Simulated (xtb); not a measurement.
xtb input (GFN2-xTB):

```bash
xtb mol.xyz --gfn 2 --sp --chrg 1 --uhf 0
```
mol.xyz:
```
3

S     -0.04999147    -0.01908382    -0.41466625
C     -0.07168400    -0.01278042     1.22690343
H      1.22996749     0.38202373    -0.72676059
```

End of the output:

```
         :::::::::::::::::::::::::::::::::::::::::::::::::::::
         ::                     SUMMARY                     ::
         :::::::::::::::::::::::::::::::::::::::::::::::::::::
         :: total energy              -5.192613437593 Eh    ::
         :: gradient norm              0.084247578508 Eh/a0 ::
         :: HOMO-LUMO gap              1.876693001553 eV    ::
         ::.................................................::
         :: SCC energy                -5.223643637524 Eh    ::
         :: -> isotropic ES            0.141887878023 Eh    ::
         :: -> anisotropic ES         -0.004009330116 Eh    ::
         :: -> anisotropic XC          0.006253879864 Eh    ::
         :: -> dispersion             -0.000694405651 Eh    ::
         :: repulsion energy           0.031030199931 Eh    ::
         :: add. restraining           0.000000000000 Eh    ::
         :: total charge               1.000000000000 e     ::
         :::::::::::::::::::::::::::::::::::::::::::::::::::::

           -------------------------------------------------
          |                Property Printout                |
           -------------------------------------------------

    * Orbital Energies and Occupations

         #    Occupation            Energy/Eh            Energy/eV
      -------------------------------------------------------------
         1        2.0000           -1.0489943             -28.5446
         2        2.0000           -0.8797919             -23.9404
         3        2.0000           -0.8002802             -21.7767
         4        2.0000           -0.7469960             -20.3268
         5        2.0000           -0.7361643             -20.0320 (HOMO)
         6                         -0.6671971             -18.1554 (LUMO)
         7                         -0.6216239             -16.9152
         8                         -0.4511536             -12.2765
         9                         -0.4117497             -11.2043
        10                         -0.3122823              -8.4976
        11                         -0.2491397              -6.7794
        12                         -0.2398933              -6.5278
        13                          0.0010976               0.0299
        14                          0.3686166              10.0306
Note: The following floating-point exceptions are signalling: IEEE_DENORMAL
normal termination of xtb
      -------------------------------------------------------------
                  HL-Gap            0.0689672 Eh            1.8767 eV
             Fermi-level           -0.7016807 Eh          -19.0937 eV

     #   Z          covCN         q      C6AA      α(0)
     1  16 S        1.895     0.653   117.218    18.222
     2   6 C        0.976     0.015    35.419     9.994
     3   1 H        0.919     0.332     0.623     1.234

 Mol. C6AA /au·bohr⁶  :        308.493126
 Mol. C8AA /au·bohr⁸  :      12213.156899
 Mol. α(0) /au        :         29.450084

Wiberg/Mayer (AO) data.
largest (>0.10) Wiberg bond orders for each atom

 ---------------------------------------------------------------------------
     #   Z sym  total        # sym  WBO       # sym  WBO       # sym  WBO
 ---------------------------------------------------------------------------
     1  16 S    3.067 --     2 C    2.334     3 H    0.734
     2   6 C    2.490 --     1 S    2.334     3 H    0.156
     3   1 H    0.890 --     1 S    0.734     2 C    0.156
 ---------------------------------------------------------------------------

Topologies differ in total number of bonds
Writing topology from bond orders to xtbtopo.mol

molecular dipole:
                 x           y           z       tot (Debye)
 q only:        0.707       0.215      -0.932
   full:        0.773       0.234      -1.171       3.615
molecular quadrupole (traceless):
                xx          xy          yy          xz          yz          zz
 q only:        1.157       0.838      -1.279      -1.522      -0.467       0.122
  q+dip:        1.793       1.037      -1.220      -1.879      -0.585      -0.574
   full:        2.746       1.169      -0.637      -1.629      -0.523      -2.110

           -------------------------------------------------
          | TOTAL ENERGY               -5.192613437593 Eh   |
          | GRADIENT NORM               0.084247578508 Eh/α |
          | HOMO-LUMO GAP               1.876693001553 eV   |
           -------------------------------------------------

------------------------------------------------------------------------
------------------------------------------------------------------------
 total:
 SCF:
```

This state (charge 1, singlet) is run at the relaxed geometry of the species with charge 0 and multiplicity 2.
